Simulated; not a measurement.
Values are calculated unless marked as measured or tabulated.
Species: Am II. Configuration: [Rn] 5f7 7s1.

Level of theory: scalar-relativistic Kohn-Sham, LDA (Slater exchange, Perdew-Zunger correlation), spin-polarised, spherical densities, finite nucleus; open shells are filled with parallel spins first (spin-orbit coupling, left out, can overturn this in heavy ions); Fermi nuclear charge, rms radius 5.9048 fm (a radial shooting solver on a logarithmic mesh with Libxc functionals).

Energy parts (hartree):
part                       energy
total                 -30351.2544
kinetic                36126.4956
electron-nucleus      -77228.8406
Hartree                11236.7054
exchange-correlation    -485.6149

Orbitals (lengths in bohr, moments of r in powers of bohr):
| orbital | occ. | eigenvalue (hartree) | <r^4> | <1/r> |
|---|---|---|---|---|
| 1s up | 1 | -4605.205 | 1.653e-07 | 129.8 |
| 1s down | 1 | -4605.205 | 1.653e-07 | 129.8 |
| 2s up | 1 | -872.0575 | 0.00002227 | 30.64 |
| 2s down | 1 | -872.0559 | 0.00002227 | 30.64 |
| 2p up | 3 | -717.0106 | 0.00002090 | 25.16 |
| 2p down | 3 | -717.0091 | 0.00002090 | 25.16 |
| 3s up | 1 | -222.5961 | 0.0007840 | 11.27 |
| 3s down | 1 | -222.5705 | 0.0007839 | 11.27 |
| 3p up | 3 | -179.8706 | 0.0009562 | 9.734 |
| 3p down | 3 | -179.8441 | 0.0009561 | 9.735 |
| 3d up | 5 | -144.4287 | 0.0007410 | 8.999 |
| 3d down | 5 | -144.4072 | 0.0007408 | 8.999 |
| 4s up | 1 | -57.87004 | 0.01559 | 4.931 |
| 4s down | 1 | -57.85090 | 0.01559 | 4.930 |
| 4p up | 3 | -43.92062 | 0.02197 | 4.303 |
| 4p down | 3 | -43.90287 | 0.02196 | 4.302 |
| 4d up | 5 | -30.46560 | 0.02732 | 3.887 |
| 4d down | 5 | -30.44615 | 0.02728 | 3.887 |
| 4f up | 7 | -16.42851 | 0.02984 | 3.548 |
| 4f down | 7 | -16.40138 | 0.02972 | 3.548 |
| 5s up | 1 | -13.20257 | 0.2695 | 2.250 |
| 5s down | 1 | -13.11800 | 0.2671 | 2.257 |
| 5p up | 3 | -8.81144 | 0.4496 | 1.931 |
| 5p down | 3 | -8.70501 | 0.4450 | 1.938 |
| 5d up | 5 | -4.35473 | 0.9054 | 1.608 |
| 5d down | 5 | -4.22817 | 0.8988 | 1.615 |
| 5f up | 7 | -0.37153 | 11.98 | 1.020 |
| 5f down | 0 | -0.24750 | 18.39 | 0.9903 |
| 6s up | 1 | -2.14668 | 6.582 | 0.9566 |
| 6s down | 1 | -2.02210 | 6.859 | 0.9470 |
| 6p up | 3 | -1.11316 | 17.39 | 0.7465 |
| 6p down | 3 | -1.01609 | 18.78 | 0.7319 |
| 7s up | 1 | -0.35667 | 320.2 | 0.3432 |
| 7s down | 0 | -0.31097 | 381.2 | 0.3318 |

The highest occupied level is 7s up at -9.705 eV. The density falls to 0.001 e/bohr^3 at r = 4.49 bohr. For comparison, the ionisation energy in NIST's Atomic Spectra Database is 11.7 eV (semi-empirical). In exact Kohn-Sham theory the highest level is minus the ionisation energy, but local and semilocal functionals leave it too shallow, through self-interaction and a potential that decays too fast; potentials with the right tail come closer. The spin density at the nucleus is 203.1 e/bohr^3 (1s 0.7, 2s -3.3, 3s -15.1, 4s 11.2, 5s -63.6, 6s 48.1, 7s 225.0). The electron density at the nucleus is 8.713e+06 e/bohr^3 (large components only).

The calculation behind this took 0.39 s on one thread (processor not recorded).
